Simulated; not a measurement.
Reactions of C4H7ClSi (`C#C[Si](C)(C)Cl`).

Calculated with an electronic-structure code (gas phase, PBE0-D4/def2-TZVP geometries, no zero-point term in ΔE). CBS: MP2 limit from def2 TZ/QZ plus the TZ coupled-cluster correction, frozen cores. This one scheme is used for every species, atoms too. Double bonds are as drawn, so ΔE can hold a change between cis and trans. DFT in def2-TZVPP. No spin–orbit coupling; open shells (•) take unrestricted orbitals. Spin–orbit coupling would lower the free atoms: a little for C, Cl, Si. Scalar relativity is left out up to krypton. One conformer a species, not always the lowest.

```csv
reaction,ωB97X-V (kJ/mol),r2SCAN-D4 (kJ/mol)
`C#C[Si](C)(C)Cl` → 4 C• + Cl• + 7 H• + Si•,5243,5260
`C#C[Si](C)(C)Cl` → `C=C1[SiH2]CC1Cl`,187,195
`C#C[Si](C)(C)Cl` + CH₄ → chlorotrimethylsilane + acetylene,41,46
`C#C[Si](C)(C)Cl` → `C=C=C([SiH3])CCl`,253,252
`C#C[Si](C)(C)Cl` + `[OH][Zn][O][SiH3]` → `C[O][Zn][O][SiH3]` + `C#C[SiH](C)Cl`,114,119
`C#C[Si](C)(C)Cl` + `C/N=C/O` → chlorotrimethylsilane + `C#C/N=C/O`,11,0
`C#C[Si](C)(C)Cl` + `N=CO` → `COC=N` + `C#C[SiH](C)Cl`,92,97
`C#C[Si](C)(C)Cl` + `OCSP` → `C[Si](C)(P)Cl` + `C#CSCO`,54,49
`C#C[Si](C)(C)Cl` + H₂ → `C#C[SiH](C)Cl` + CH₄,-17,-13
```

(1) Give the CCSD(T)/CBS values in the same order. (Best estimate.)

Largest T1 diagnostic: 0.016, for `[OH][Zn][O][SiH3]`.

## Answers

(1) The program gave: 5241, 205, 42, 267, 122, 20, 97, 59, -15 kJ/mol.

Wall-clock times of runs on species here: PBE0-D4/def2-TZVP vibrational analysis (14 runs), 0.15 s to 4.7 min each. They ran on 2 to 4 threads of various AMD EPYC, Arm Neoverse and Intel Xeon processors (where recorded), plus one NVIDIA H100 GPU for one of the runs. Some shared hosts and GPUs; development build.
